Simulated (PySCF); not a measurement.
Task: What does the PBE0-D3(BJ)/def2-SVP structure of AuCl3(PMe3) (`C[P](C)(C)->[Au]([Cl])([Cl])[Cl]`) look like in three dimensions? (Singlet state.)

Result: 
```
atom  x, y, z in Å
Au1    0.010    2.188   -0.027
Cl2    2.316    2.257    0.042
Cl3   -0.124    4.504   -0.057
Cl4   -2.306    1.964   -0.091
P5     0.036   -0.137    0.005
C6    -0.851   -0.740    1.464
C7    -0.808   -0.787   -1.459
C8     1.679   -0.894    0.039
H9    -0.891   -1.839    1.464
H10   -1.864   -0.314    1.442
H11   -0.337   -0.388    2.370
H12   -1.822   -0.365   -1.480
H13   -0.267   -0.460   -2.359
H14   -0.842   -1.886   -1.426
H15    2.244   -0.575   -0.847
H16    2.224   -0.542    0.924
H17    1.576   -1.989    0.057
```

Orientation and origin are arbitrary. Atoms count from 1 in this order. Of the pairs four or more bonds apart, Cl4···H12 is among the closest relative to their van der Waals radii: 2.75 Å, 93 % of the sum of Bondi's values. Au1 (gold bonded to 3 Cl and P) is square planar (angles from 85.1° to 177.3°). All 3 C–P bonds measure 1.809 to 1.811 Å. P5 (phosphorus bonded to Au and 3 C) is distorted tetrahedral (angles from 106.7° to 115.4°).

Bonds between heavy atoms (Å): Au1–Cl2 2.308, Au1–Cl3 2.320, Au1–Cl4 2.327, Au1–P5 2.325, P5–C6 1.811, P5–C7 1.811, P5–C8 1.809.

Theory: PBE0-D3(BJ)/def2-SVP geometry optimisation, gas phase, def2 core potentials past Kr (PySCF).

PBE0-D3(BJ)/def2-SVP frequencies: not computed here.

On one thread, Arm Neoverse V2 (aarch64), shared host, this took 3.2 min and 0.92 GiB of memory at its peak. This is the geometry optimisation.
